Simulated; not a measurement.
Reaction (ligand exchange at the Si–C bond): `NC(S)[SiH2]Cl` + `O[SiH2]O` → `O[SiH2]O[SiH2]Cl` + `NCS`

Computed with an electronic-structure code on PBE0-D4/def2-TZVP structures; ΔE is electronic, products minus reactants. CCSD(T)/CBS is the MP2 limit (def2-TZVPP, def2-QZVPP) plus CCSD(T) − MP2 in def2-TZVPP, frozen cores. Functionals use def2-TZVPP. HSE06 is defined as in plane-wave codes. Each species was taken in one conformer, which may not be the lowest.

CCSD(T)/CBS gives -122.5 kJ/mol.

Problem. Another level gave -103.8 kJ/mol. Which?
A. BLYP/def2-TZVPP
B. BLYP-D4/def2-TZVPP
C. revPBE-D4/def2-TZVPP
D. HSE06-D4/def2-TZVPP

Solution. C. revPBE-D4 -103.8, BLYP -122.2, HSE06-D4 -113.3, BLYP-D4 -118.2 kJ/mol.

Largest T1 diagnostic among the species: 0.011.

From r2SCAN to r2SCAN0 (25 % exact exchange), in def2-TZVPP and without D4, ΔE moves by −4.1 kJ/mol. At CCSD(T), def2-SVP lies +5.2 kJ/mol from the extrapolated value and def2-TZVPP −0.1 kJ/mol.

CCSD(T)/CBS has its own doubt, a few kJ/mol and more with outer-core shells, so smaller differences from it don't rank the levels.

Wall-clock times of runs on species here (7 to 11 atoms): revPBE-D4/def2-TZVPP single point (4 runs), 0.75 to 2.9 s each; PBE0-D4/def2-TZVP vibrational analysis (4 runs), 27 s to 3.3 min each. They ran on 2 to 4 threads of Arm Neoverse V1 or Arm Neoverse V2 (where recorded). Some hosts were shared, so the times are rough. The program was a development build.
